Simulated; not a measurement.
## Nudged elastic band run: HO2Te, charge -1

The input (input.yaml):

```yaml
crystal:
  periodic: [false, false, false]
  atoms:
    - { symbol: O, position_ang: [0.186766, -0.336925, 1.95735] }
    - { symbol: Te, position_ang: [-0.758849, 0.591982, 0.605604] }
    - { symbol: O, position_ang: [-0.153664, -0.310709, -1.199309] }
    - { symbol: H, position_ang: [0.725736, 0.055651, -1.363645] }
total_charge: -1
basis:
  gaussian: { orbitals: def2-mTZVP }
hamiltonian:
  xc: b3lyp
  dispersion: d4
neb:
  order_check: false
  images: 5
  f_tol: 0.03
  max_iterations: 60
  final_atoms:
    - { symbol: O, position_ang: [0.2623161, -0.20932825, 1.96480082] }
    - { symbol: Te, position_ang: [-0.92980135, 0.29948284, 0.58455395] }
    - { symbol: O, position_ang: [0.26172284, 0.41591867, -1.14845839] }
    - { symbol: H, position_ang: [0.4057514, -0.50607425, -1.40089638] }
  initial_path:
    images:
      - { positions_ang: [[0.186766, -0.336925, 1.95735], [-0.758849, 0.591982, 0.605604], [-0.153664, -0.310709, -1.199309], [0.725736, 0.055651, -1.363645]] }
      - { positions_ang: [[0.21134125, -0.30746696, 1.93633589], [-0.81595374, 0.51602351, 0.59105412], [0.0331093, -0.0769237, -1.1617014], [0.5714922, -0.13163385, -1.3656886]] }
      - { positions_ang: [[0.23591649, -0.27800892, 1.91532178], [-0.87305848, 0.44006502, 0.57650423], [0.21988259, 0.15686161, -1.1240938], [0.4172484, -0.3189187, -1.36773221]] }
      - { positions_ang: [[0.26049174, -0.24855088, 1.89430767], [-0.93016322, 0.36410653, 0.56195435], [0.40665589, 0.39064691, -1.08648621], [0.2630046, -0.50620356, -1.36977581]] }
      - { positions_ang: [[0.26109986, -0.23547667, 1.91780539], [-0.9300426, 0.3425653, 0.56948755], [0.35834487, 0.39907083, -1.1071436], [0.31058686, -0.50616046, -1.38014934]] }
      - { positions_ang: [[0.26170798, -0.22240246, 1.9413031], [-0.92992197, 0.32102407, 0.57702075], [0.31003386, 0.40749475, -1.127801], [0.35816913, -0.50611735, -1.39052286]] }
      - { positions_ang: [[0.2623161, -0.20932825, 1.96480082], [-0.92980135, 0.29948284, 0.58455395], [0.26172284, 0.41591867, -1.14845839], [0.4057514, -0.50607425, -1.40089638]] }
```

Launched with:

```bash
$ dft run input.yaml --threads 1 --pin off --max-ram 2048MiB --backend cpu --events-out ev --progress --plain --runs-dir out
```

Output, in part (warnings, iteration lines, the closing report on the highest movable image, with atoms numbered from 0; the dipole of an ion depends on the origin):

```
NEB end point (image 0): max|allowed force component| = 1.276e-3 eV/Å (the criterion of neb.relax_end_points is 1.000e-2)
NEB end point (image 6): max|allowed force component| = 9.693e-3 eV/Å (the criterion of neb.relax_end_points is 1.000e-2)
NEB iter   1: max|band force component| = 6.392e1 eV/Å  barrier→ = 12.1825 eV  barrier← = 12.1824 eV  Δτ_max = 0.2000 Å  (199 SCF iters)
NEB iter   2: max|band force component| = 4.306e1 eV/Å  barrier→ = 7.7899 eV  barrier← = 7.7899 eV  Δτ_max = 0.1909 Å  (180 SCF iters)
NEB iter   3: max|band force component| = 2.380e1 eV/Å  barrier→ = 2.7942 eV  barrier← = 2.7942 eV  Δτ_max = 0.1901 Å  (177 SCF iters)
NEB iter   4: max|band force component| = 1.067e1 eV/Å  barrier→ = 0.7644 eV  barrier← = 0.7643 eV  Δτ_max = 0.1909 Å  (173 SCF iters)
NEB iter   5: max|band force component| = 2.683e0 eV/Å  barrier→ = 0.1128 eV  barrier← = 0.1128 eV  Δτ_max = 0.0522 Å  (177 SCF iters)
NEB iter   6: max|band force component| = 1.467e0 eV/Å  barrier→ = 0.0974 eV  barrier← = 0.0974 eV  Δτ_max = 0.0408 Å  (164 SCF iters)
NEB iter   7: max|band force component| = 1.459e0 eV/Å  barrier→ = 0.0940 eV  barrier← = 0.0940 eV  Δτ_max = 0.0265 Å  (170 SCF iters)
NEB iter   8: max|band force component| = 1.340e0 eV/Å  barrier→ = 0.0844 eV  barrier← = 0.0844 eV  Δτ_max = 0.0393 Å  (163 SCF iters)
NEB iter   9: max|band force component| = 4.751e-1 eV/Å  barrier→ = 0.0678 eV  barrier← = 0.0678 eV  CI = image 3  Δτ_max = 0.0295 Å  (162 SCF iters)
NEB iter  10: max|band force component| = 1.034e-1 eV/Å  barrier→ = 0.0678 eV  barrier← = 0.0677 eV  CI = image 3  Δτ_max = 0.0043 Å  (150 SCF iters)
NEB iter  11: max|band force component| = 4.736e-3 eV/Å  barrier→ = 0.0678 eV  barrier← = 0.0677 eV  CI = image 3  Δτ_max = 0.0000 Å  (277 SCF iters)
Total energy: -11407.80167726 eV, -419.2289791535 hartree
Atom 0 at     0.272735    -0.449763     1.674677 Å, force    -0.000832     0.000748     0.000048 eV/Å
Atom 1 at    -0.841768     0.669681     0.622041 Å, force     0.001584    -0.001390    -0.000287 eV/Å
Atom 2 at    -0.057102     0.209477    -1.278833 Å, force    -0.000663     0.000661    -0.000191 eV/Å
Atom 3 at     0.626124    -0.429396    -1.017885 Å, force    -0.000089    -0.000020     0.000430 eV/Å
Dipole moment:    -0.432743     0.395039    -0.090157 e Å
```

The run converged. A vibrational analysis at the climbing image gives one clearly imaginary mode, 205i cm⁻¹: a first-order saddle point. Limits of this set-up: an anion without diffuse functions.

Final band (atoms are numbered from 1 in the order of the input):

| image | path coordinate (Å) | energy (eV) | dihedral O1–Te2–O3–H4 (°) |
| --- | --- | --- | --- |
| 0 | 0.00 | 0.000 | -77 |
| 1 | 0.28 | 0.019 | -53 |
| 2 | 0.56 | 0.052 | -28 |
| 3 | 0.83 | 0.068 | 0 |
| 4 | 1.11 | 0.052 | 28 |
| 5 | 1.39 | 0.019 | 53 |
| 6 | 1.66 | 0.000 | 76 |

Run time: 5.3 min on 1 thread of Arm Neoverse N1, on a shared host, peak memory 0.19 GiB.
